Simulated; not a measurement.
Geometry (Å), basis def2-TZVPD:
```xyz
2

Te     0.00000     0.00000    -0.03161
H      0.00000     0.00000     1.64346
```

Output of a run of the program:

```
Functional definition: wB97M-V
integrals: 0.02 GiB planned
525 factors; their error is unknown
integrals: 0.05 GiB planned
148 factors; integrals over basis functions are off by at most 1.3e-4 eV
mean field: 0.30 GiB planned
mean field evaluation 1: about -7298.8083 eV, gradient 6.8e0 eV
mean field evaluation 2: about -7298.9546 eV, gradient 3.5e0 eV
mean field evaluation 4: about -7298.9836 eV, gradient 1.4e-1 eV
mean field evaluation 8: about -7299.0886 eV, gradient 2.1e-2 eV
mean field evaluation 16: about -7299.0886 eV, gradient 2.7e-5 eV
mean field -7299.08861746 eV, -268.2365591916 hartree, gradient 2.7e-5 eV, S^2 2.004655; 0 other end points of the search recorded, 0 dependent functions left out
the calculation of the forces begins
reference -7299.08865010 eV, -268.2365603911 hartree; 13, 11 occupied and 55, 57 virtual orbitals, 525 factors
Total energy: -7299.08865010 eV, -268.2365603911 hartree
Atom 0 at    -0.000000    -0.000000    -0.031605 Å, force    -0.000000    -0.000000     0.243253 eV/Å
Atom 1 at     0.000000     0.000000     1.643464 Å, force    -0.000000     0.000000    -0.243253 eV/Å
Dipole moment:     0.000000     0.000000     0.135450 e Å
```

Problem. Write an input that produces this run.

Solution. One answer among several that fit: 
Input:
```yaml
crystal:
  periodic: [false, false, false]
  atoms:
    - {symbol: Te, position_ang: [-0.00000000, -0.00000000, -0.03160507]}
    - {symbol: H, position_ang: [0.00000000, 0.00000000, 1.64346381]}
basis:
  gaussian:
    orbitals: def2-TZVPD
hamiltonian:
  xc: {name: wB97M-V}
total_charge: 1
magnetization: {spin_polarized: true, initial_magnetization: 2}
output: {forces: true}
```
